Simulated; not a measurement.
Cu₃H. Total charge 0; singlet. Geometry relaxed at PBE-D4/def2-TZVP.

Cartesian coordinates in Å:
```
Cu -0.318 -0.233 0.593
Cu 0.012 0.225 -1.738
Cu 1.693 0.882 -0.323
H -1.387 -0.875 1.467
```

The relaxation made no stability test and no search for a lower SCF solution. The structure comes from a short search, and lower isomers may exist.

(1) Estimate the harmonic wavenumbers at RKS PBE-D4/def2-TZVP (unscaled). Is this a minimum?

Answers

(1) 81, 169, 225, 258, 317, 1783 cm⁻¹. Yes, no mode is imaginary beyond noise. Zero-point energy 16.9 kJ/mol. Hardware: 4 threads of Arm Neoverse V2 on a shared host. Wall time 32 s.
